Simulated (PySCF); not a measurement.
C4H5F3OS.
SMILES with atom numbers: `[F:1][C:2]([F:3])([F:4])[O:5][C@H:6]1[CH2:7][CH2:8][S:9]1` (hydrogens: H10 on C6; H11, H12 on C7; H13, H14 on C8)

Structure used (GFN2-xTB), in Å, numbered top down from 1:
```xyz
14
C4H5F3OS angstrom
F     -2.943    1.668    0.064
C     -2.256    0.565    0.323
F     -2.493    0.236    1.599
F     -2.811   -0.424   -0.406
O     -0.981    0.764    0.036
C     -0.099   -0.332    0.251
C      1.256   -0.072   -0.401
C      2.103   -0.277    0.857
S      0.625   -0.424    1.933
H     -0.593   -1.268   -0.024
H      1.294    0.953   -0.764
H      1.487   -0.750   -1.220
H      2.734    0.560    1.140
H      2.677   -1.200    0.868
```

Computed, not measured: TDDFT B3LYP/def2-SVPD, vertical, gas phase, core orbitals frozen in the response (PySCF).

Ground-to-excited transition dipoles (e·a0, same axes as the geometry; the sign carries no meaning), for the states with f of 0.002 or more among the lowest 8:

| state | E (hartree) | μx | μy | μz |
| --- | --- | --- | --- | --- |
| S2 | 0.2242 | 0.009 | -0.300 | 0.202 |
| S3 | 0.2306 | -0.032 | 0.286 | -0.032 |
| S4 | 0.2442 | 0.186 | -0.100 | -0.339 |
| S5 | 0.2506 | -0.429 | 0.016 | -0.280 |
| S6 | 0.2631 | 0.298 | -0.065 | 0.100 |
| S7 | 0.2797 | 0.020 | 0.090 | 0.151 |
| S8 | 0.2810 | -0.237 | 0.018 | 0.030 |

What oscillator strength does each state have?

f = (2/3) ΔE |μ|² with ΔE in hartree (27.2114 eV).

| state | \|μ\|² (au) | \|μ\| (D) | f |
| --- | --- | --- | --- |
| S2 | 0.131 | 0.92 | 0.020 |
| S3 | 0.084 | 0.74 | 0.013 |
| S4 | 0.160 | 1.02 | 0.026 |
| S5 | 0.263 | 1.30 | 0.044 |
| S6 | 0.103 | 0.82 | 0.018 |
| S7 | 0.031 | 0.45 | 0.006 |
| S8 | 0.057 | 0.61 | 0.011 |

Which bond between heavy atoms lies closest to the direction of the S5 transition dipole?

C7–C8, at 24° from it; next C6–S9 at 34°.

What angle do the transition dipoles of S5 and S6 make?

|cos θ| = |μa·μb| / (|μa| |μb|) = 0.95, so θ ≈ 18° (taken between 0 and 90°, since the signs are arbitrary).

How is the summed strength of these states shared among x, y and z?

(2/3) Σ ΔE μα² gives 0.063 for x, 0.030 for y and 0.044 for z, 0.137 in all.

What peak molar absorption coefficient would the strongest computed level give as a lone Gaussian band 0.3 eV wide at half height?

ε(max) = 2.175×10⁸ f / FWHM, with the width in cm⁻¹. S5: 2.175×10⁸ × 0.0439 / 2420 ≈ 3900 L mol⁻¹ cm⁻¹.

Time: 63 s of wall time (with the writing of density and orbital grids); peak memory 0.95 GiB. Hardware: an Intel Xeon Platinum 8488C with one thread (shared host).

One conformer stands for the species.
